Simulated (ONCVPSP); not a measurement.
## Plane-wave convergence, ONCV potential for uranium

U (Z = 92), optimised norm-conserving Vanderbilt (ONCV), made with ONCVPSP 4.0.1 (PBE, scalar-relativistic). Core [Xe] 4f14, reference 5d10 5f3 6s2 6p6 6d1 7s1.5 (charge +0.5). Waves: 6s+7s: rc 2.35 bohr, ncon 4, nbas 9, qcut 6.7 1/bohr, 2 projectors; 6p: rc 2.85 bohr, ncon 4, nbas 7, qcut 5.8 1/bohr, 1 projector; 5d+6d: rc 1.55 bohr, ncon 4, nbas 8, qcut 10.3 1/bohr, 3 projectors, debl 3.2 Ha; 5f: rc 1.20 bohr, ncon 5, nbas 9, qcut 9.1 1/bohr, local. Local part: the f channel. Core correction: polynomial model core, fcfact 0.2.

Problem. For each optimised wave give the share of its norm inside rc, the residual kinetic energy above qcut (Ha) and the cutoffs (Ha) for errors of 10, 1, 0.1 and 0.01 mHa per electron.

Solution.

```json
{"wave": "6s", "norm inside rc": "0.956", "residual KE": "7.8e-09", "10 mHa": "9.8", "1 mHa": "12.8", "0.1 mHa": "15.3", "0.01 mHa": "17.4"}
{"wave": "7s", "norm inside rc": "0.084", "residual KE": "7.9e-09", "10 mHa": "8.2", "1 mHa": "11.9", "0.1 mHa": "14.8", "0.01 mHa": "17.2"}
{"wave": "6p", "norm inside rc": "0.940", "residual KE": "3.3e-08", "10 mHa": "3.5", "1 mHa": "7.2", "0.1 mHa": "10.5", "0.01 mHa": "12.6"}
{"wave": "5d", "norm inside rc": "0.971", "residual KE": "1.1e-06", "10 mHa": "33.7", "1 mHa": "40.2", "0.1 mHa": "45.4", "0.01 mHa": "49.3"}
{"wave": "6d", "norm inside rc": "0.061", "residual KE": "5.1e-07", "10 mHa": "27.4", "1 mHa": "35.8", "0.1 mHa": "42.4", "0.01 mHa": "47.5"}
{"wave": "d projector 3", "norm inside rc": "0.085", "residual KE": "2.7e-06", "10 mHa": "31.1", "1 mHa": "39.1", "0.1 mHa": "45.7", "0.01 mHa": "50.6"}
{"wave": "5f", "norm inside rc": "0.411", "residual KE": "1.4e-02", "10 mHa": "43.5", "1 mHa": "181.9", "0.1 mHa": "226.2", "0.01 mHa": "248.4"}
```

The occupied waves need 182 Ha and 226 Ha for 1 and 0.1 mHa. Note: ghosts flagged at negative energy: s at -63.2 eV, p at -74.9 eV; no localised positive-energy state flagged. A true bound ghost makes a file unfit for plane-wave use. 1 of 4 tests not solved or not reliable.

The ONCVPSP run behind this took 7 s (wall time) on one thread (processor not recorded).
